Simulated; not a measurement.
Species: the protactinium ion Pa26+. Configuration: [Kr] 4d10 4f14 5s2 5p3 (the NIST ground configuration).

Calculated with a radial shooting solver on a logarithmic mesh with Libxc functionals: non-relativistic Kohn-Sham, PBE, spin-polarised, spherical densities, point nucleus; open shells are filled with parallel spins first (spin-orbit coupling, left out, can overturn this in heavy ions); relativity is left out, which matters for an element this heavy.

Energy parts (eV):
| part | energy |
|---|---|
| total | -673181.97 |
| kinetic | 673073.72 |
| electron-nucleus | -1553060.15 |
| Hartree | 217739.25 |
| exchange-correlation | -10934.80 |

Orbitals (lengths in bohr, moments of r in powers of bohr; r(90%) holds 90 % of the orbital's charge):
| orbital | occ. | eigenvalue (eV) | r(90%) | <r> |
|---|---|---|---|---|
| 1s up | 1 | -98868.76 | 0.0295 | 0.01662 |
| 1s down | 1 | -98867.90 | 0.0295 | 0.01662 |
| 2s up | 1 | -17652.55 | 0.106 | 0.06957 |
| 2s down | 1 | -17652.14 | 0.106 | 0.06957 |
| 2p up | 3 | -17095.25 | 0.0946 | 0.05867 |
| 2p down | 3 | -17094.53 | 0.0946 | 0.05867 |
| 3s up | 1 | -4911.540 | 0.252 | 0.1732 |
| 3s down | 1 | -4911.038 | 0.252 | 0.1732 |
| 3p up | 3 | -4639.934 | 0.244 | 0.1643 |
| 3p down | 3 | -4639.303 | 0.244 | 0.1643 |
| 3d up | 5 | -4133.404 | 0.219 | 0.1424 |
| 3d down | 5 | -4132.786 | 0.219 | 0.1424 |
| 4s up | 1 | -1696.053 | 0.523 | 0.3681 |
| 4s down | 1 | -1694.938 | 0.522 | 0.3678 |
| 4p up | 3 | -1570.872 | 0.527 | 0.3672 |
| 4p down | 3 | -1569.668 | 0.527 | 0.3669 |
| 4d up | 5 | -1337.975 | 0.533 | 0.3626 |
| 4d down | 5 | -1336.703 | 0.532 | 0.3622 |
| 4f up | 7 | -1016.326 | 0.532 | 0.3469 |
| 4f down | 7 | -1015.031 | 0.531 | 0.3462 |
| 5s up | 1 | -801.6300 | 0.977 | 0.7039 |
| 5s down | 1 | -794.3540 | 0.978 | 0.7037 |
| 5p up | 3 | -748.4266 | 1.00 | 0.7199 |
| 5p down | 0 | -741.1631 | 1.01 | 0.7200 |

The highest occupied level is 5p up at -748.43 eV. The density falls to 0.001 e/bohr^3 at r = 1.56 bohr. Summed over all electrons, <r^2> = 8.033 bohr^2, which gives a Langevin (diamagnetic) susceptibility term of -6.36 x 10^-6 cm^3/mol. The electron density at the nucleus is 5.439e+05 e/bohr^3. Spin moment in Bohr magnetons: 3. The spin density at the nucleus is -4.384 e/bohr^3 (1s -2.424, 2s 0.326, 3s 0.609, 4s -0.693, 5s -2.202). Virial ratio -V/T = 2.00016.

The calculation behind this needed 0.35 s of wall time on one thread (processor not recorded).
